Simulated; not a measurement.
`[NH2][Zn][AlH][F]` + H–F → `[F][AlH][F]` + `[NH2][ZnH]` at 298.15 K and 1 bar (cleavage of the Al–Zn bond).

Gas-phase electronic energies from the program, PBE0-D4/def2-TZVP geometries. CCSD(T)/CBS adds triple-zeta CCSD(T) − MP2 to the extrapolated MP2 energy (def2 sets, frozen cores). This one scheme is used for every species. Scalar relativity is left out up to krypton. Each species was taken in one conformer, which may not be the lowest.

| species | CCSD(T)/CBS energy (Eh) | H − E (kJ/mol) | S (J/(mol·K)) |
| --- | --- | --- | --- |
| `[NH2][Zn][AlH][F]` | -2176.77907 | 110.9 | 363.3 |
| H–F | -100.39570 | 33.5 | 173.6 |
| `[F][AlH][F]` | -442.35155 | 43.3 | 264.7 |
| `[NH2][ZnH]` | -1834.88092 | 93.2 | 261.0 |

H − E and S are ideal-gas, rigid-rotor, harmonic terms from PBE0-D4/def2-TZVP, for one conformer and one mirror image of each species. 1 Eh = 2625.50 kJ/mol, R = 8.31446 J/(mol·K).

**Question.** By hand: ΔE, ΔH, ΔS and ΔG.

**Answer.** ΔE = (-442.35155) + (-1834.88092) − (-2176.77907) − (-100.39570) = -0.05770 Eh = -151.5 kJ/mol. Δ(H − E) = 43.3 + 93.2 − 110.9 − 33.5 = -7.9, so ΔH = -159.4 kJ/mol. ΔS = 264.7 + 261.0 − 363.3 − 173.6 = -11.2 J/(mol·K). ΔG = -159.4 − 298.15 × (-11.2)/1000 = -156.1 kJ/mol.

**Question.** By hand: the equilibrium constant, and the temperature at which ΔG would vanish if ΔH and ΔS stayed fixed.

**Answer.** log₁₀ K = −ΔG/(RT ln 10) = 27.3. ΔG = 0 at ΔH/ΔS = 14232 K, far beyond where these terms or the molecules hold.

The number of gas molecules stays the same, so ΔS is small and ΔH decides. A doubt of 5 kJ/mol in ΔE shifts log₁₀ K by 0.9 here. Other conformers and mirror images would add mixing entropy, several J/(mol·K) or more a flexible species. These are equilibria of isolated gas molecules and say nothing of rates. Largest T1 diagnostic: 0.016 (customary marks: 0.02 for closed shells, 0.045 for open ones).

Wall-clock times of runs on species here (2 to 7 atoms): PBE0-D4/def2-TZVP relaxation (4 runs), 0.76 s to 1.7 min each; PBE0-D4/def2-TZVP vibrational analysis (4 runs), 1.2 s to 2.5 min each. They ran on 2 threads of Arm Neoverse V1 (where recorded). Some hosts were shared, and the program was a development build.
